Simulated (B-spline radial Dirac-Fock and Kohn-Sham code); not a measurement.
# Compton profile of Th⁴⁸⁺

System: Th⁴⁸⁺ in the configuration [Kr] 4d6.

Input of the calculation (task.json; shells as n, l, electrons):

```json
{"items": [{
  "Z": 90,
  "q": 48,
  "cfg": [[1, 0, 2], [2, 0, 2], [2, 1, 6], [3, 0, 2], [3, 1, 6], [3, 2, 10], [4, 0, 2], [4, 1, 6], [4, 2, 6]],
  "A": 232,
  "rrms": 5.7848,
  "do": ["scatter"],
  "s": [0.0, 0.05, 0.1, 0.15, 0.2, 0.25, 0.3, 0.35, 0.4, 0.45, 0.5, 0.6, 0.7, 0.8, 0.9, 1.0, 1.1, 1.2, 1.4, 1.6, 1.8, 2.0, 2.5, 3.0, 3.5, 4.0, 5.0, 6.0],
  "pz": [0, 0.1, 0.14, 0.18, 0.25, 0.34, 0.46, 0.63, 0.85, 1.2, 1.6, 2.1, 2.9, 4.0, 5.4, 7.3, 9.9, 13.0, 18.0, 25.0, 34.0],
  "hv_scatter": [2000, 8047.8, 10000, 17479.3, 30000, 50000, 100000, 1000000]
}]}
```

Launch: `python xray_run.py task.json out`

Level of theory: the impulse approximation on relativistic Hartree-Fock (Dirac-Fock) wave functions, averaged over the configuration; a radial finite-basis atomic code. pz is in atomic units of momentum; subshell profiles are per electron, for a selection of subshells; open shells are spread over both j values by their weights.

```csv
pz,J total,J 2p1/2,J 3s1/2,J 4p3/2,J 4d5/2
0,1.693,0.0133,0.0592,0.0711,0.0529
0.63,1.686,0.0133,0.0588,0.0711,0.0529
0.85,1.681,0.0133,0.0585,0.0711,0.0529
1.2,1.670,0.0133,0.0578,0.0709,0.0529
1.6,1.652,0.0133,0.0567,0.0705,0.0529
2.1,1.623,0.0133,0.0549,0.0695,0.0528
2.9,1.559,0.0133,0.0513,0.0660,0.0526
4,1.439,0.0132,0.0450,0.0568,0.0512
5.4,1.250,0.0132,0.0361,0.0400,0.0464
7.3,0.9861,0.0132,0.0243,0.0191,0.0339
9.9,0.7123,0.0130,0.0126,0.00771,0.0154
13,0.5171,0.0127,0.00615,0.00685,0.00489
18,0.3253,0.0117,0.00470,0.00356,0.00308
25,0.1737,0.00957,0.00367,0.000673,0.00209
34,0.08551,0.00648,0.00128,0.000489,0.000670
```

J(0) = 1.693. The 4p3/2 subshell gives the largest part, 17 %.

Mean momentum ⟨p⟩ by subshell (a.u.): 1s1/2 107, 2s1/2 38.0, 2p1/2 49.4, 2p3/2 40.3, 3s1/2 19.2, 3p1/2 22.8, 3p3/2 20.1, 3d3/2 24.1, 3d5/2 23.2, 4s1/2 11.4, 4p1/2 12.8, 4p3/2 11.8, 4d3/2 13.4, 4d5/2 13.1.
